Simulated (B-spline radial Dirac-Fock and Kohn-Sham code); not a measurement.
# How the binding energies of Hs⁸³⁺ add up

System: the Hs⁸³⁺ ion in the configuration [Ar] 3d7 (predicted ground configuration); nuclear rms radius 5.9666 fm (A = 269).

Method: multi-electron Dirac-Fock with separately optimised hole states, Breit and Lamb-shift corrections added in first order. Computed with an atomic code on a B-spline grid. No correlation. Energies are counted from the vacuum level.

All terms are in eV, carry their sign (relaxation lowers the binding energy) and add up to the binding energy; ⟨r⟩ is the mean radius of the orbital in the initial state.

| subshell | −ε (Koopmans) | relaxation | Breit | self-energy | vacuum polarisation | binding energy | ⟨r⟩ (bohr) |
| --- | --- | --- | --- | --- | --- | --- | --- |
| K (1s) | 181411.2 | -62.90 | -851.95 | -685.58 | 223.81 | 180034.6 | 0.011 |
| L1 (2s) | 41780.9 | -19.48 | -117.49 | -128.73 | 41.96 | 41557.1 | 0.043 |
| L2 (2p1/2) | 40789.2 | -25.35 | -194.58 | -25.29 | 9.26 | 40553.3 | 0.034 |
| L3 (2p3/2) | 31872.3 | -17.25 | -86.73 | -12.49 | -0.93 | 31754.9 | 0.046 |
| M1 (3s) | 15584.4 | -2.99 | -28.53 | -32.03 | 10.74 | 15531.6 | 0.111 |
| M2 (3p1/2) | 15150.2 | -3.90 | -46.07 | -7.57 | 2.74 | 15095.4 | 0.103 |
| M3 (3p3/2) | 12850.0 | -2.40 | -20.11 | -4.30 | -0.24 | ? | 0.123 |
| M4,5 (3d) | 12015.7 | -3.27 | -15.09 | 0.39 | -0.26 | 11997.4 | 0.110 |

Q: Which binding energy belongs in the row of M3 (3p3/2)?

A: 12823.0 eV, the sum of the terms in that row (to rounding).

For the deepest level, K (1s), the Breit terms make up -0.473 % of the binding energy, QED -0.256 % and orbital relaxation -0.035 %.

Going to the tabulated ground configuration of the next ion removes an electron from M4,5 (3d), computed at 11997.4 eV. NIST lists 11830 ± 190 eV as the ionisation energy of this species (theoretical), -167.43 eV from the computed value, within the stated uncertainty.
